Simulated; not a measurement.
Pa3+, configuration [Rn] 5f1 6d1 (not the ground configuration). All-electron calculation, Dirac Kohn-Sham, PBE, spin-unpolarised, spherical densities, finite nucleus; open shells fill j = l - 1/2 first; Fermi nuclear charge, rms radius 5.6995 fm. Program: a radial shooting solver on a logarithmic mesh with Libxc functionals.

Normalised radial functions P(r) = r R(r) (large component), r in bohr:

| r | 6d3/2 |
|---|---|
| 0.002182 | 0.0001 |
| 0.00254 | 0.0002 |
| 0.002957 | 0.0002 |
| 0.003443 | 0.0003 |
| 0.004008 | 0.0005 |
| 0.004666 | 0.0007 |
| 0.005432 | 0.0010 |
| 0.006323 | 0.0015 |
| 0.007361 | 0.0021 |
| 0.00857 | 0.0030 |
| 0.01006 | 0.0044 |
| 0.01171 | 0.0062 |
| 0.01363 | 0.0088 |
| 0.01587 | 0.0125 |
| 0.01847 | 0.0175 |
| 0.0215 | 0.0243 |
| 0.02503 | 0.0333 |
| 0.02914 | 0.0450 |
| 0.03393 | 0.0597 |
| 0.0395 | 0.0774 |
| 0.04598 | 0.0977 |
| 0.05353 | 0.1193 |
| 0.06232 | 0.1397 |
| 0.07313 | 0.1560 |
| 0.08514 | 0.1612 |
| 0.09911 | 0.1509 |
| 0.1154 | 0.1201 |
| 0.1343 | 0.0665 |
| 0.1564 | -0.0069 |
| 0.182 | -0.0906 |
| 0.2119 | -0.1680 |
| 0.2467 | -0.2182 |
| 0.2872 | -0.2217 |
| 0.3344 | -0.1671 |
| 0.3893 | -0.0579 |
| 0.4532 | 0.0853 |
| 0.5318 | 0.2345 |
| 0.6191 | 0.3329 |
| 0.7207 | 0.3545 |
| 0.839 | 0.2828 |
| 0.9768 | 0.1253 |
| 1.137 | -0.0892 |
| 1.324 | -0.3198 |
| 1.541 | -0.5242 |
| 1.794 | -0.6672 |
| 2.089 | -0.7284 |
| 2.431 | -0.7055 |
| 2.831 | -0.6143 |
| 3.322 | -0.4751 |
| 3.867 | -0.3324 |
| 4.502 | -0.2051 |
| 5.241 | -0.1093 |
| 6.101 | -0.0492 |
| 7.103 | -0.0183 |
| 8.269 | -0.0054 |

6d3/2: eigenvalue -23.671 eV, 3 radial nodes at r = 0.154, 0.415, 1.07 bohr, <r> = 2.48 bohr, 90 % of the charge inside 3.63 bohr.

The run behind this took 0.29 s of wall time on one thread (processor not recorded).
